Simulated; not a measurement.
Reactions of `BCC(C)O`.

Computed with an electronic-structure code on PBE0-D4/def2-TZVP structures; ΔE is electronic, products minus reactants. CBS: MP2 limit from def2 TZ/QZ plus the TZ coupled-cluster correction, frozen cores. This one scheme is used for every species. Double bonds are as drawn, so ΔE can hold a change between cis and trans. DFT in def2-TZVPP. For Ge outer-core shells are correlated without core-valence functions, which leaves a few kJ/mol of doubt a bond. Scalar relativity is left out up to krypton. Each species was taken in one conformer, which may not be the lowest.

```
                                              reaction  PBE0-D4 (kJ/mol)  ωB97M-V (kJ/mol)
                    `BCC(C)O` + HCl → `CC(O)Cl` + `BC`                -1                 2
                     `BCC(C)O` + H–F → `CC(O)CF` + BH₃                85                79
           `BCC(C)O` + `C=C(N)O` → `C=C(N)OC` + `BCCO`                57                58
                     `BCC(C)O` + BH₃ → `BCC(B)O` + CH₄               -39               -35
               `BCC(C)O` + `OBCCl` → `COBCCl` + `BCCO`                78                80
`BCC(C)O` + `[F][GeH2][SH]` → `BC[S][GeH2][F]` + `CCO`                22                26
                     `BCC(C)O` + CH₄ → `BCC(C)C` + H₂O               -23               -20
               `BCC(C)O` + `NC=O` → `CC(O)NC=O` + `BC`                 2                 4
           `BCC(C)O` + `C/N=C/O` → `BCO/C=N/C` + `CCO`                57                58
```

(1) Give the CCSD(T)/CBS values in the same order. (Estimate.)

Largest T1 diagnostic: 0.016, for `NC=O`.

## Answers

(1) Computed: 7, 88, 60, -31, 81, 25, -28, 5, 61 kJ/mol.

Wall times of runs on species here (2 to 16 atoms): PBE0-D4/def2-TZVPP single point (23 runs), 0.15 to 5.5 s each; wB97M-V/def2-TZVPP single point (23 runs), 0.55 to 21 s each; PBE0-D4/def2-TZVP relaxation (23 runs), 0.65 to 81 s each; CCSD(T)/def2-TZVPP single point (23 runs), 0.25 s to 16 min each. They ran on 2 to 4 threads of various AMD EPYC, Arm Neoverse and Intel Xeon processors (where recorded). Some hosts were shared, and the program was a development build.
